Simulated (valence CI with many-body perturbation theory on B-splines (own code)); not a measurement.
# Ladder of approximations for Mt LXXVII

Computed by relativistic CI+MBPT: five valence electrons over a frozen Dirac-Fock core [Ar] 3d10, a basis of 9 s, 9 p, 8 d, 6 f, 3 g, 1 h functions for each j, with the one-electron correlation potential Σ1 (screened to all orders), the two-electron term Σ2, the three-electron term Σ3, Breit, model QED; selected single and double excitations, second order for the rest (own B-spline code, finite nucleus).

No measured spectrum was set against this ion. As an estimate, large intervals hold to a few tenths of a per cent, small ones and those within an open d or f shell to about a per cent. Among the levels kept, up to 600 cm⁻¹ of a level comes from second order outside the variational space, and about a tenth of that is noise between levels of different J, which matters for small intervals.

Each rung adds one term. CI alone is the Dirac-Coulomb CI over the frozen core; QED comes last and gives the full result, which names the levels. Energies are above (4s^2 4p1/2^2 4p3/2) J=3/2 on the same rung, in eV.

Levels are named by their leading jj configuration (3d3/2^4 stands for four electrons in 3d with j = 3/2), which in mixed levels can hold well under half, so a name can repeat and another be missing. Letters in brackets count levels of one name in rising energy.

| Level | CI alone | + Σ1 | + Σ2 | + Σ3 | + Breit | Full |
| --- | --- | --- | --- | --- | --- | --- |
| (4s^2 4p1/2^2 4d3/2) J=3/2 | 289.4 | 289.0 | 288.6 | 288.6 | 288.4 | 286.6 |
| (4s^2 4p1/2^2 4d5/2) J=5/2 | 453.9 | 453.7 | 452.8 | 452.8 | 450.2 | 448.7 |
| (4s^2 4p1/2^2 4f5/2) J=5/2 | 761.6 | 761.3 | 760.4 | 760.1 | 756.4 | 754.6 |
| (4s^2 4p1/2 4p3/2^2) J=3/2 | 803.6 | 804.5 | 805.2 | 805.3 | 796.6 | 796.6 |
| (4s^2 4p1/2 4p3/2^2) J=5/2 | 813.1 | 813.9 | 814.5 | 814.5 | 805.6 | 805.7 |
| (4s^2 4p1/2^2 4f7/2) J=7/2 | 815.0 | 815.0 | 814.1 | 813.7 | 808.6 | 806.9 |
| (4s^2 4p1/2 4p3/2^2) J=1/2 | 824.4 | 825.2 | 825.8 | 825.8 | 817.2 | 817.2 |
| (4s 4p1/2^2 4p3/2^2) J=5/2 | 1008.7 | 1009.2 | 1009.8 | 1009.9 | 1006.3 | 1001.0 |
| (4s 4p1/2^2 4p3/2^2) J=1/2 | 1035.4 | 1035.9 | 1036.0 | 1036.1 | 1032.7 | 1027.5 |
| (4s 4p1/2^2 4p3/2^2) J=3/2 | 1037.4 | 1038.0 | 1037.8 | 1037.9 | 1034.0 | 1029.0 |
| (4s^2 4p1/2 4p3/2 4d3/2) J=5/2 [a] | 1090.8 | 1091.2 | 1091.7 | 1091.7 | 1082.5 | 1080.8 |
| (4s^2 4p1/2 4p3/2 4d3/2) J=3/2 [a] | 1092.7 | 1093.0 | 1093.4 | 1093.5 | 1084.4 | 1082.7 |
| (4s^2 4p1/2 4p3/2 4d3/2) J=1/2 [a] | 1092.5 | 1092.8 | 1093.3 | 1093.3 | 1084.4 | 1082.7 |
| (4s^2 4p1/2 4p3/2 4d3/2) J=7/2 | 1100.6 | 1101.0 | 1101.4 | 1101.5 | 1091.9 | 1090.2 |
| (4s^2 4p1/2 4p3/2 4d3/2) J=5/2 [b] | 1127.5 | 1127.9 | 1127.1 | 1127.1 | 1118.0 | 1116.2 |
| (4s^2 4p1/2 4p3/2 4d3/2) J=3/2 [b] | 1132.2 | 1132.6 | 1131.4 | 1131.4 | 1122.7 | 1120.6 |
| (4s^2 4p1/2 4p3/2 4d3/2) J=1/2 [b] | 1133.0 | 1133.4 | 1132.4 | 1132.4 | 1123.7 | 1121.8 |
| (4s^2 4p1/2 4p3/2 4d5/2) J=7/2 [a] | 1240.8 | 1241.4 | 1241.8 | 1241.9 | 1230.6 | 1229.2 |
| (4s^2 4p1/2 4p3/2 4d5/2) J=9/2 | 1251.3 | 1251.9 | 1252.3 | 1252.4 | 1240.6 | 1239.2 |
| (4s^2 4p1/2 4p3/2 4d5/2) J=3/2 [a] | 1253.9 | 1254.5 | 1254.5 | 1254.5 | 1243.3 | 1241.9 |
| (4s^2 4p1/2 4p3/2 4d5/2) J=5/2 [a] | 1257.4 | 1258.1 | 1258.1 | 1258.1 | 1246.6 | 1245.2 |
| (4s^2 4p1/2 4p3/2 4d5/2) J=5/2 [b] | 1273.0 | 1273.7 | 1272.9 | 1272.9 | 1261.6 | 1260.2 |
| (4s^2 4p1/2 4p3/2 4d5/2) J=7/2 [b] | 1276.7 | 1277.3 | 1276.7 | 1276.7 | 1265.1 | 1263.7 |
| (4s^2 4p1/2 4p3/2 4d5/2) J=3/2 [b] | 1280.5 | 1281.2 | 1280.8 | 1280.8 | 1269.6 | 1268.2 |
| (4s^2 4p1/2 4p3/2 4d5/2) J=1/2 | 1282.4 | 1283.0 | 1282.5 | 1282.4 | 1271.4 | 1270.0 |
| (4s 4p1/2^2 4p3/2 4d3/2) J=5/2 [a] | 1294.6 | 1294.7 | 1295.0 | 1295.2 | 1291.5 | 1284.4 |
| (4s 4p1/2^2 4p3/2 4d3/2) J=3/2 [a] | 1295.4 | 1295.4 | 1295.7 | 1295.9 | 1292.3 | 1285.2 |
| (4s 4p1/2^2 4p3/2 4d3/2) J=1/2 [a] | 1295.9 | 1296.0 | 1296.3 | 1296.4 | 1293.1 | 1286.0 |
| (4s 4p1/2^2 4p3/2 4d3/2) J=7/2 | 1304.7 | 1304.7 | 1305.0 | 1305.1 | 1301.2 | 1294.0 |
| (4s 4p1/2^2 4p3/2 4d3/2) J=3/2 [b] | 1320.6 | 1320.7 | 1320.4 | 1320.5 | 1316.7 | 1309.7 |
| (4s 4p1/2^2 4p3/2 4d3/2) J=5/2 [b] | 1328.4 | 1328.5 | 1327.9 | 1328.0 | 1324.1 | 1317.1 |

(1) How does the ionisation energy move along the ladder, and which term matters most?

Results:

(1) CI alone 6134.2, + Σ1 6136.0, + Σ2 6136.8, + Σ3 6136.4, + Breit 6130.1, + QED 6128.7 eV. The largest step is Breit, -6.3 eV. NIST lists 6130 ± 110 eV (theoretical).

Run time: the run behind this took 6.3 min of wall time on one thread of Intel Xeon Platinum 8375C (Ice Lake). The host was shared with other jobs, which can slow a run.
